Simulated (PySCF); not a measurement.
# Computed structure and properties of Lu(CH3)3

System: Lu(CH3)3 (singlet in the valence; each metal's 4f electrons, 14 of them, lie in its core potential, out of spins and levels); start: displaced along the imaginary mode (C3). Method: PySCF 2.14.0, RKS PBE0, Lu lcecp-1-SVP with ECP60, C def2-SVP, H def2-SVP; non-relativistic Hamiltonian with scalar-relativistic core potentials where named; density fitting; no spin-orbit coupling.

Input of the relaxation:

```python
mol = gto.M(atom='''
Lu     0.00000     0.00000    -0.01114
C      2.33867    -0.00794     0.04320
H      2.78182     0.33194    -0.93764
H      2.76228     0.69312     0.81793
H      2.78295    -1.02226     0.25000
C     -1.16246     2.02932     0.04320
H     -1.67838     2.24316    -0.93764
H     -1.98140     2.04564     0.81793
H     -0.50617     2.92124     0.25000
C     -1.17621    -2.02138     0.04320
H     -1.10344    -2.57509    -0.93764
H     -0.78088    -2.73876     0.81793
H     -2.27678    -1.89897     0.25000''',
    basis={'Lu': 'lcecp-1-SVP', 'C': 'def2-SVP', 'H': 'def2-SVP'},
    ecp={'Lu': 'lcecp-1-SVP'},
    charge=0, spin=0)
mf = dft.RKS(mol, xc='PBE0')
mf.grids.atom_grid = (50, 194)  # f atoms: unpruned, at least (60, 302)
mf = mf.density_fit()  # fitting sets: Lu AutoAux, C def2-universal-JKFIT, H def2-universal-JKFIT
mf.conv_tol = 1e-08; mf.max_cycle = 55
mf.kernel(dm0)  # dm0: converged density of the start geometry
# quasi-Newton relaxation in Cartesian coordinates to a largest gradient under 0.00045 Eh/bohr, steps kept in the point group
```

Run from Python with OMP_NUM_THREADS=2; the lines above give its settings. Where DIIS fails, smearing, a level shift and second-order steps follow.
It took 2.2 min on 2 threads of Arm Neoverse V2 (shared host), from the converged density of the start.

Course of the relaxation:

```csv
step,energy above end (eV),largest force component within the symmetry (eV/Å)
0,0.0957,0.577
1,0.0414,0.023
2,0.0409,0.026
3,0.0390,0.041
4,0.0357,0.249
5,0.0303,0.093
6,0.0230,0.121
7,0.0225,0.357
10,0.0062,0.113
11,0.0044,0.089
12,0.0008,0.047
13,0.0003,0.065
14,0.0000,0.012
15,0.0000,0.012
```
(The steps between are left out.)

Relaxed geometry (C3):

```xyz
13

Lu    0.0000    0.0000   -0.6786
C     2.2204   -0.0036   -0.0067
H     2.9480    0.2898   -0.7895
H     2.3745    0.7107    0.8257
H     2.5487   -0.9930    0.3666
C    -1.1071    1.9247   -0.0067
H    -1.7250    2.4082   -0.7895
H    -1.8027    1.7010    0.8257
H    -0.4143    2.7037    0.3666
C    -1.1133   -1.9211   -0.0067
H    -1.2231   -2.6980   -0.7895
H    -0.5718   -2.4117    0.8257
H    -2.1343   -1.7107    0.3666
```

```
      contact      Å
 Lu1–C2 (CH3)  2.320
 Lu1–C6 (CH3)  2.320
Lu1–C10 (CH3)  2.320
```

On the finer grid (75, 302):

```json
{"HOMO": "-6.30 eV", "LUMO": "-1.70 eV", "Dipole about the centre of mass": "3.49 D", "Set of Mulliken populations of Lu1 outside the core potential": "s 2.55, p 6.28, d 1.08, f 0.03", "D3(BJ) dispersion energy (not in the energies)": "-0.194 eV"}
```

```json
{"atom": "Lu1", "Mulliken (e)": "1.06", "Löwdin (e)": "0.71", "spin (e)": "0.00"}
{"atom": "C2", "Mulliken (e)": "-0.55", "Löwdin (e)": "-0.39", "spin (e)": "0.00"}
{"atom": "H3", "Mulliken (e)": "0.06", "Löwdin (e)": "0.05", "spin (e)": "0.00"}
{"atom": "H4", "Mulliken (e)": "0.07", "Löwdin (e)": "0.05", "spin (e)": "0.00"}
{"atom": "H5", "Mulliken (e)": "0.07", "Löwdin (e)": "0.05", "spin (e)": "0.00"}
{"atom": "C6", "Mulliken (e)": "-0.55", "Löwdin (e)": "-0.39", "spin (e)": "0.00"}
{"atom": "H7", "Mulliken (e)": "0.06", "Löwdin (e)": "0.05", "spin (e)": "0.00"}
{"atom": "H8", "Mulliken (e)": "0.07", "Löwdin (e)": "0.05", "spin (e)": "0.00"}
{"atom": "H9", "Mulliken (e)": "0.07", "Löwdin (e)": "0.05", "spin (e)": "0.00"}
{"atom": "C10", "Mulliken (e)": "-0.55", "Löwdin (e)": "-0.39", "spin (e)": "0.00"}
{"atom": "H11", "Mulliken (e)": "0.06", "Löwdin (e)": "0.05", "spin (e)": "0.00"}
{"atom": "H12", "Mulliken (e)": "0.07", "Löwdin (e)": "0.05", "spin (e)": "0.00"}
{"atom": "H13", "Mulliken (e)": "0.07", "Löwdin (e)": "0.05", "spin (e)": "0.00"}
```

The 4f levels lie in the core potential and are missing.

No frequency check is given for this geometry.

Taking off one CH3 (charge -1, singlet; the rest: singlet) in vacuum, both parts rigid, costs 9.74 eV; the small basis without counterpoise inflates it. Most of it is the attraction of opposite charges; other ways to part are cheaper, and one spin state was tried for the rest.

Rigid scan of CH3 along the line from its metal:

distance to C2 (Å), energy (eV) and a bar:
```
     2.02      0.633 #######
     2.12      0.247 ###
     2.22      0.055 #
     2.32      0.000 
     2.42      0.041 
     2.52      0.148 ##
     2.72      0.479 #####
     3.02      1.090 ############
     3.42      1.890 #####################
     3.92      2.722 ##############################
```

One start shape was tried, so this needn't be the lowest isomer.

An lcecp potential fixes the number of 4f electrons, so in runs with it no electron can move into or out of that shell.
